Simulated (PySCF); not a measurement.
PySCF job for Si(CCH)2(Cl)2 (C₄H₂Cl₂Si), SMILES C#C[Si](Cl)(Cl)C#C, PBE/def2-TZVP. Geometry: PBE0-D3(BJ)/def2-SVP.

```python
import numpy as np
from pyscf import gto, scf, dft, lo
from pyscf.data import radii
from pyscf.prop.polarizability import rks as pol

mol = gto.M(
    atom='''
    C    -2.49351345    0.00000001    1.76099325
    C    -1.49498362    0.00000000    1.06718413
    Si   -0.00000000   -0.00000000    0.03922726
    Cl    0.00000001    1.66725381   -1.15398445
    Cl   -0.00000000   -1.66725381   -1.15398446
    C     1.49498362   -0.00000001    1.06718414
    C     2.49351343   -0.00000001    1.76099327
    H    -3.37799935    0.00000000    2.37408058
    H     3.37799933   -0.00000001    2.37408061
    ''',
    basis='def2-TZVP',
    charge=0,
    spin=0,
    symmetry=True,
    max_memory=1600,
    verbose=4,
)
mf = dft.RKS(mol, xc='pbe').density_fit(auxbasis='def2-universal-jkfit')
mf.grids.level = 3
mf.conv_tol = 1e-10
mf.max_cycle = 100
mf.kernel()
mf.analyze()

# [left out here: the lines that compute and print the populations, bond orders and multipoles]
```

Log of the run:

```
[...]
MO #217 (B2 #49), energy= 3.59564288669253 occ= 0
MO #218 (B2 #50), energy= 3.63863031699851 occ= 0
MO #219 (A1 #77), energy= 3.65684733145783 occ= 0
MO #220 (A2 #34), energy= 3.6797953339677 occ= 0
MO #221 (B1 #60), energy= 3.68866310151409 occ= 0
MO #222 (A1 #78), energy= 4.0583648492283 occ= 0
MO #223 (B1 #61), energy= 4.08355612490378 occ= 0
MO #224 (B1 #62), energy= 4.51320933834405 occ= 0
MO #225 (B2 #51), energy= 4.52081640019358 occ= 0
MO #226 (A2 #35), energy= 4.548532489393 occ= 0
MO #227 (A1 #79), energy= 4.58147874733869 occ= 0
MO #228 (A1 #80), energy= 4.61974890805777 occ= 0
MO #229 (B1 #63), energy= 4.67444033493439 occ= 0
MO #230 (B1 #64), energy= 5.13347421530618 occ= 0
MO #231 (A1 #81), energy= 5.14314602456384 occ= 0
MO #232 (B2 #52), energy= 6.16019650779099 occ= 0
MO #233 (A1 #82), energy= 6.42718474272226 occ= 0
MO #234 (B1 #65), energy= 6.67424126254572 occ= 0
MO #235 (B2 #53), energy= 10.5445054085656 occ= 0
MO #236 (A2 #36), energy= 10.5746996797751 occ= 0
MO #237 (A1 #83), energy= 10.5950373550738 occ= 0
MO #238 (B1 #66), energy= 10.5984572097564 occ= 0
MO #239 (A1 #84), energy= 10.7301191165203 occ= 0
MO #240 (B2 #54), energy= 10.9231196953608 occ= 0
MO #241 (A1 #85), energy= 12.0046495482266 occ= 0
MO #242 (A1 #86), energy= 21.8591007060846 occ= 0
MO #243 (B1 #67), energy= 21.8839592495995 occ= 0
MO #244 (A1 #87), energy= 22.5453859868749 occ= 0
MO #245 (B1 #68), energy= 22.5495660914561 occ= 0
MO #246 (B2 #55), energy= 24.7491350749335 occ= 0
MO #247 (A1 #88), energy= 24.9428066463713 occ= 0
 ** Mulliken pop on meta-lowdin orthogonal AOs  **
 ** Mulliken pop  **
pop of  0 C 1s            1.99985
pop of  0 C 2s            1.02573
pop of  0 C 3s            0.00622
pop of  0 C 4s            0.00052
pop of  0 C 5s            0.00013
pop of  0 C 2px           1.08561
pop of  0 C 2py           0.95671
pop of  0 C 2pz           1.01969
pop of  0 C 3px           0.00408
pop of  0 C 3py           0.00014
pop of  0 C 3pz           0.00207
pop of  0 C 4px           0.00121
pop of  0 C 4py           0.00056
pop of  0 C 4pz           0.00092
pop of  0 C 3dxy          0.00011
pop of  0 C 3dyz          0.00004
pop of  0 C 3dz^2         0.00010
pop of  0 C 3dxz          0.00217
pop of  0 C 3dx2-y2       0.00115
pop of  0 C 4dxy          0.00019
pop of  0 C 4dyz          0.00010
pop of  0 C 4dz^2         0.00019
pop of  0 C 4dxz          0.00013
pop of  0 C 4dx2-y2       0.00011
pop of  0 C 4f-3          0.00013
pop of  0 C 4f-2          0.00015
pop of  0 C 4f-1          0.00001
pop of  0 C 4f+0          0.00055
pop of  0 C 4f+1          0.00054
pop of  0 C 4f+2          0.00187
pop of  0 C 4f+3          0.00068
pop of  1 C 1s            1.99985
pop of  1 C 2s            1.07366
pop of  1 C 3s            0.00594
pop of  1 C 4s            0.00126
pop of  1 C 5s            0.00022
pop of  1 C 2px           1.12897
pop of  1 C 2py           1.00258
pop of  1 C 2pz           1.06215
pop of  1 C 3px           0.00325
pop of  1 C 3py           0.00181
pop of  1 C 3pz           0.00252
pop of  1 C 4px           0.00198
pop of  1 C 4py           0.00045
pop of  1 C 4pz           0.00113
pop of  1 C 3dxy          0.00029
pop of  1 C 3dyz          0.00046
pop of  1 C 3dz^2         0.00019
pop of  1 C 3dxz          0.00329
pop of  1 C 3dx2-y2       0.00199
pop of  1 C 4dxy          0.00058
pop of  1 C 4dyz          0.00034
pop of  1 C 4dz^2         0.00054
pop of  1 C 4dxz          0.00032
pop of  1 C 4dx2-y2       0.00034
pop of  1 C 4f-3          0.00031
pop of  1 C 4f-2          0.00042
pop of  1 C 4f-1          0.00004
pop of  1 C 4f+0          0.00057
pop of  1 C 4f+1          0.00083
pop of  1 C 4f+2          0.00176
pop of  1 C 4f+3          0.00074
pop of  2 Si 1s           1.99998
pop of  2 Si 2s           1.99958
pop of  2 Si 3s           0.91846
pop of  2 Si 4s           0.00894
pop of  2 Si 5s           0.00041
pop of  2 Si 2px          1.99981
pop of  2 Si 2py          1.99980
pop of  2 Si 2pz          1.99980
pop of  2 Si 3px          0.73910
pop of  2 Si 3py          0.60700
pop of  2 Si 3pz          0.66229
pop of  2 Si 4px          0.00806
pop of  2 Si 4py          0.01460
pop of  2 Si 4pz          0.01190
pop of  2 Si 5px          0.00266
pop of  2 Si 5py          0.00061
pop of  2 Si 5pz          0.00159
pop of  2 Si 6px          0.00024
pop of  2 Si 6py          0.00005
pop of  2 Si 6pz          0.00012
pop of  2 Si 3dxy         0.01141
pop of  2 Si 3dyz         0.01083
pop of  2 Si 3dz^2        0.01155
pop of  2 Si 3dxz         0.01004
pop of  2 Si 3dx2-y2      0.01043
pop of  2 Si 4dxy         0.00164
pop of  2 Si 4dyz         0.00455
pop of  2 Si 4dz^2        0.00158
pop of  2 Si 4dxz         0.00336
pop of  2 Si 4dx2-y2      0.00398
pop of  2 Si 4f-3         0.00046
pop of  2 Si 4f-2         0.00104
pop of  2 Si 4f-1         0.00081
pop of  2 Si 4f+0         0.00017
pop of  2 Si 4f+1         0.00042
pop of  2 Si 4f+2         0.00325
pop of  2 Si 4f+3         0.00027
pop of  3 Cl 1s           1.99999
pop of  3 Cl 2s           1.99963
pop of  3 Cl 3s           1.86257
pop of  3 Cl 4s           0.00186
pop of  3 Cl 5s           0.00022
pop of  3 Cl 2px          1.99989
pop of  3 Cl 2py          1.99988
pop of  3 Cl 2pz          1.99988
pop of  3 Cl 3px          1.91587
pop of  3 Cl 3py          1.65500
pop of  3 Cl 3pz          1.78015
pop of  3 Cl 4px          0.00152
pop of  3 Cl 4py          0.00222
pop of  3 Cl 4pz          0.00176
pop of  3 Cl 5px          0.00015
pop of  3 Cl 5py          0.00042
pop of  3 Cl 5pz          0.00029
pop of  3 Cl 6px          0.00010
pop of  3 Cl 6py          0.00012
pop of  3 Cl 6pz          0.00010
pop of  3 Cl 3dxy         0.00256
pop of  3 Cl 3dyz         0.00904
pop of  3 Cl 3dz^2        0.00280
pop of  3 Cl 3dxz         0.00161
pop of  3 Cl 3dx2-y2      0.00514
pop of  3 Cl 4dxy         0.00032
pop of  3 Cl 4dyz         0.00048
pop of  3 Cl 4dz^2        0.00034
pop of  3 Cl 4dxz         0.00018
pop of  3 Cl 4dx2-y2      0.00030
pop of  3 Cl 4f-3         0.00027
pop of  3 Cl 4f-2         0.00023
pop of  3 Cl 4f-1         0.00042
pop of  3 Cl 4f+0         0.00022
pop of  3 Cl 4f+1         0.00004
pop of  3 Cl 4f+2         0.00060
pop of  3 Cl 4f+3         0.00017
pop of  4 Cl 1s           1.99999
pop of  4 Cl 2s           1.99963
pop of  4 Cl 3s           1.86257
pop of  4 Cl 4s           0.00186
pop of  4 Cl 5s           0.00022
pop of  4 Cl 2px          1.99989
pop of  4 Cl 2py          1.99988
pop of  4 Cl 2pz          1.99988
pop of  4 Cl 3px          1.91587
pop of  4 Cl 3py          1.65500
pop of  4 Cl 3pz          1.78015
pop of  4 Cl 4px          0.00152
pop of  4 Cl 4py          0.00222
pop of  4 Cl 4pz          0.00176
pop of  4 Cl 5px          0.00015
pop of  4 Cl 5py          0.00042
pop of  4 Cl 5pz          0.00029
pop of  4 Cl 6px          0.00010
pop of  4 Cl 6py          0.00012
pop of  4 Cl 6pz          0.00010
pop of  4 Cl 3dxy         0.00256
pop of  4 Cl 3dyz         0.00904
pop of  4 Cl 3dz^2        0.00280
pop of  4 Cl 3dxz         0.00161
pop of  4 Cl 3dx2-y2      0.00514
pop of  4 Cl 4dxy         0.00032
pop of  4 Cl 4dyz         0.00048
pop of  4 Cl 4dz^2        0.00034
pop of  4 Cl 4dxz         0.00018
pop of  4 Cl 4dx2-y2      0.00030
pop of  4 Cl 4f-3         0.00027
pop of  4 Cl 4f-2         0.00023
pop of  4 Cl 4f-1         0.00042
pop of  4 Cl 4f+0         0.00022
pop of  4 Cl 4f+1         0.00004
pop of  4 Cl 4f+2         0.00060
pop of  4 Cl 4f+3         0.00017
pop of  5 C 1s            1.99985
pop of  5 C 2s            1.07366
pop of  5 C 3s            0.00594
pop of  5 C 4s            0.00126
pop of  5 C 5s            0.00022
pop of  5 C 2px           1.12897
pop of  5 C 2py           1.00258
pop of  5 C 2pz           1.06215
pop of  5 C 3px           0.00325
pop of  5 C 3py           0.00181
pop of  5 C 3pz           0.00252
pop of  5 C 4px           0.00198
pop of  5 C 4py           0.00045
pop of  5 C 4pz           0.00113
pop of  5 C 3dxy          0.00029
pop of  5 C 3dyz          0.00046
pop of  5 C 3dz^2         0.00019
pop of  5 C 3dxz          0.00329
pop of  5 C 3dx2-y2       0.00199
pop of  5 C 4dxy          0.00058
pop of  5 C 4dyz          0.00034
pop of  5 C 4dz^2         0.00054
pop of  5 C 4dxz          0.00032
pop of  5 C 4dx2-y2       0.00034
pop of  5 C 4f-3          0.00031
pop of  5 C 4f-2          0.00042
pop of  5 C 4f-1          0.00004
pop of  5 C 4f+0          0.00057
pop of  5 C 4f+1          0.00083
pop of  5 C 4f+2          0.00176
pop of  5 C 4f+3          0.00074
pop of  6 C 1s            1.99985
pop of  6 C 2s            1.02573
pop of  6 C 3s            0.00622
pop of  6 C 4s            0.00052
pop of  6 C 5s            0.00013
pop of  6 C 2px           1.08561
pop of  6 C 2py           0.95671
pop of  6 C 2pz           1.01969
pop of  6 C 3px           0.00408
pop of  6 C 3py           0.00014
pop of  6 C 3pz           0.00207
pop of  6 C 4px           0.00121
pop of  6 C 4py           0.00056
pop of  6 C 4pz           0.00092
pop of  6 C 3dxy          0.00011
pop of  6 C 3dyz          0.00004
pop of  6 C 3dz^2         0.00010
pop of  6 C 3dxz          0.00217
pop of  6 C 3dx2-y2       0.00115
pop of  6 C 4dxy          0.00019
pop of  6 C 4dyz          0.00010
pop of  6 C 4dz^2         0.00019
pop of  6 C 4dxz          0.00013
pop of  6 C 4dx2-y2       0.00011
pop of  6 C 4f-3          0.00013
pop of  6 C 4f-2          0.00015
pop of  6 C 4f-1          0.00001
pop of  6 C 4f+0          0.00055
pop of  6 C 4f+1          0.00054
pop of  6 C 4f+2          0.00187
pop of  6 C 4f+3          0.00068
pop of  7 H 1s            0.80500
pop of  7 H 2s            0.00725
pop of  7 H 3s            0.00420
pop of  7 H 2px           0.00079
pop of  7 H 2py           0.00016
pop of  7 H 2pz           0.00046
pop of  8 H 1s            0.80500
pop of  8 H 2s            0.00725
pop of  8 H 3s            0.00420
pop of  8 H 2px           0.00079
pop of  8 H 2py           0.00016
pop of  8 H 2pz           0.00046
 [note: PySCF takes these on meta-Lowdin orbitals]
 ** Mulliken atomic charges  **
charge of    0C =     -0.11165
charge of    1C =     -0.29877
charge of    2Si =      0.94920
charge of    3Cl =     -0.24634
charge of    4Cl =     -0.24634
charge of    5C =     -0.29877
charge of    6C =     -0.11165
charge of    7H =      0.18215
charge of    8H =      0.18215
Dipole moment(X, Y, Z, Debye): -0.00000, -0.00000,  2.07553
Mulliken charges [-0.113  -0.1631  0.5403 -0.1725 -0.1725 -0.1631 -0.113   0.1785  0.1785] spin [0. 0. 0. 0. 0. 0. 0. 0. 0.]
lowdin charges [-0.0523 -0.1804 -0.4071  0.3035  0.3035 -0.1804 -0.0523  0.1328  0.1328] spin [0. 0. 0. 0. 0. 0. 0. 0. 0.]
meta_lowdin charges [-0.1116 -0.2988  0.9492 -0.2463 -0.2463 -0.2988 -0.1116  0.1822  0.1822] spin [0. 0. 0. 0. 0. 0. 0. 0. 0.]
IAO charges [-0.1433 -0.3479  1.0995 -0.2697 -0.2697 -0.3479 -0.1433  0.2112  0.2112] spin [0. 0. 0. 0. 0. 0. 0. 0. 0.]
bond order C1-C2: Mayer 2.623, Wiberg (Lowdin) 2.963
bond order C1-Si3: Mayer 0.137, Wiberg (Lowdin) 0.321
bond order C2-Si3: Mayer 1.066, Wiberg (Lowdin) 1.144
bond order Si3-Cl4: Mayer 1.211, Wiberg (Lowdin) 1.818
bond order Si3-Cl5: Mayer 1.211, Wiberg (Lowdin) 1.818
bond order C2-C6: Mayer 0.023, Wiberg (Lowdin) 0.103
bond order Si3-C6: Mayer 1.066, Wiberg (Lowdin) 1.144
bond order Si3-C7: Mayer 0.137, Wiberg (Lowdin) 0.321
bond order C6-C7: Mayer 2.623, Wiberg (Lowdin) 2.963
bond order C1-H8: Mayer 0.980, Wiberg (Lowdin) 0.915
bond order C2-H8: Mayer -0.010, Wiberg (Lowdin) 0.122
bond order C6-H9: Mayer -0.010, Wiberg (Lowdin) 0.122
bond order C7-H9: Mayer 0.980, Wiberg (Lowdin) 0.915
dipole / D [-0.     -0.      2.0755] traceless quadrupole (Buckingham) / D A [[ 10.4747  -0.      -0.    ]
 [ -0.     -10.3712   0.    ]
 [ -0.       0.      -0.1035]]
ESP charges [-0.3863  0.1217 -0.0532 -0.0221 -0.0221  0.1217 -0.3863  0.3134  0.3134]
Isotropic polarizability 90.8412093481
Polarizability anisotropy 26.4490142994
```

Self-consistency was reached.

Cost: very roughly 90 core-seconds.
